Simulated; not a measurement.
Coupled-cluster diagnostics for C₁₀H₁₁BOs (relaxed from a model of OsCp(C5H4BH2), whose bonding it doesn't keep).

Geometry of the singlet (r2SCAN-D4/def2-SVP):

```tsv
atom	x (Å)	y (Å)	z (Å)
Os1	-0.139	0.047	0.141
C2	-2.296	-0.485	0.135
C3	-1.522	-1.693	0.124
C4	-0.731	-1.697	-1.070
C5	-1.028	-0.489	-1.805
C6	-2.000	0.253	-1.060
H7	-2.987	-0.177	0.919
H8	-1.532	-2.467	0.891
H9	-0.042	-2.482	-1.381
H10	-0.601	-0.204	-2.766
H11	-2.434	1.211	-1.346
C12	1.942	0.630	0.220
B13	2.167	-0.089	-1.113
C14	1.624	-0.129	1.421
C15	0.624	0.573	2.163
C16	0.311	1.784	1.455
C17	1.118	1.831	0.276
H18	2.088	0.531	-2.152
H19	2.541	-1.242	-1.118
H20	2.056	-1.096	1.683
H21	0.165	0.248	3.098
H22	-0.424	2.528	1.766
H23	1.099	2.613	-0.483
```

In the def2 sets Os takes a core potential; there is no spin–orbit coupling. Correlated methods freeze 11 core orbitals; core or outer-core shells of Os are correlated, in sets that lack core-valence functions.

Geometry of the charge 0 triplet (r2SCAN-D4/def2-SVP):

```xyz
23

Os   -0.116   -0.041    0.137
C    -1.319   -1.544   -1.312
C    -1.645   -0.232   -1.711
C    -2.207    0.459   -0.580
C    -2.273   -0.470    0.515
C    -1.686   -1.702    0.069
H    -0.823   -2.297   -1.925
H    -1.441    0.210   -2.687
H    -2.582    1.482   -0.576
H    -2.704   -0.277    1.497
H    -1.578   -2.614    0.655
C     1.458    0.780    1.205
B     0.295    0.775    2.232
C     1.372    1.632    0.017
C     2.147    1.041   -1.055
C     2.539   -0.230   -0.653
C     2.030   -0.464    0.680
H     0.197   -0.154    3.016
H    -0.319    1.801    2.454
H     0.995    2.656    0.028
H     2.326    1.493   -2.033
H     3.085   -0.956   -1.258
H     2.249   -1.346    1.284
```

Task: Estimate the CCSD(T) correlation energy, the shares of MP2 and (T), T1 and the reference's ⟨S²⟩ for: charge 0, singlet, own geometry in def2-SVP; charge 0, triplet, own geometry in def2-SVP; and the rough time on 2 threads of AMD EPYC 7R13 on a shared host and a share (18 GiB) of an NVIDIA H100 80GB HBM3.

Result: 
| state | basis | correlation (eV) | MP2 share (%) | (T) share (%) | T1 | ⟨S²⟩ (pure) | wall time |
| --- | --- | --- | --- | --- | --- | --- | --- |
| charge 0, singlet, own geometry | def2-SVP | -53.783 | 96.4 | 4.8 | 0.019 | 0.00 (0.00) | 12 s |
| charge 0, triplet, own geometry | def2-SVP | -53.125 | 94.8 | 4.8 | 0.022 | 2.07 (2.00) | 81 s |
Customary marks for T1 are 0.02 (closed shells), 0.045 (open shells) and about 0.05 (3d metals). T1 exceeds 0.02 in 1 of 2 rows and 0.045 in 0; the higher it lies, the less the single-reference result can be trusted.
